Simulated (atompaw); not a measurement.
**Pseudopotential generation for Yb (Z = 70): PAW (atompaw), PBE, scalar-relativistic.**

- Element: ytterbium
- Generator: atompaw 4.2.0.5
- Type: PAW
- Functional: PBE
- Relativity: scalar-relativistic
- Frozen core: [Xe]
- Valence charge: 16
- Reference configuration: 4f14 5d0 6s1 6p0 (charge +1)
- Partial waves: 6s (bound): rc 3.00 bohr; 6s channel at -0.2 Ry: rc 3.00 bohr; 6p (bound, empty): rc 3.00 bohr; 6p channel at 0.05 Ry: rc 3.00 bohr; 5d (bound, empty): rc 3.00 bohr; 5d channel at 0.05 Ry: rc 3.00 bohr; 4f (bound): rc 0.90 bohr; 4f channel at 0.8 Ry: rc 0.90 bohr
- Local potential: vpsmatchnc scheme with l = 4 at 1 Ry, radius 2.20 bohr
- Core correction: smooth core density matched at 2.70 bohr
- Augmentation charge: gaussian compensation charge, radius 2.35 bohr; PAW radius 3.00 bohr; waves and projectors: custom rrkj gramschmidtortho

All-electron outer shells of the reference configuration (PBE, scalar-relativistic, ld1.x):

| shell | level (eV) | outermost node (bohr) | outermost maximum (bohr) |
| --- | --- | --- | --- |
| 5s | -61.73 | 0.58 | 1.07 |
| 5p | -34.22 | 0.62 | 1.24 |
| 4f | -9.74 | – | 0.49 |
| 6s | -9.28 | 1.46 | 3.05 |
| 5d | -6.46 | 0.70 | 1.97 |
| 6p | -5.53 | 1.78 | 4.06 |

**Question.** Does the generator finish with these settings?

**Answer.** Yes, a potential is produced.

**Question.** Estimate the cutoffs (Ry, on a coarse ladder) from which the occupation-weighted sum of valence levels, in a spherical-Bessel basis at the reference potential, stays within 10 and 1 mRy of its value at 400 Ry.

**Answer.** 260 Ry and over 300 Ry.

**Question.** What does a ghost test show?

**Answer.** Ghost states, extra bound levels that the all-electron valence spectrum of the same l lacks: s at -233.9 eV, p at -36.5 eV, d at -20.4 eV. A true bound ghost makes a file unfit for plane-wave use.

**Question.** Is the overlap operator S = 1 + Σ q|β⟩⟨β| positive definite (Bessel basis up to 400 Ry)?

**Answer.** Yes: its lowest eigenvalue is 0.22 (s channel).

**Question.** Which valence shell sets the plane-wave cutoff?

**Answer.** 4f: its level needs 260 Ry to come within 1 mRy, against 6 Ry for 6s.

The atompaw run behind this took 22 s of wall time on one thread (processor not recorded).
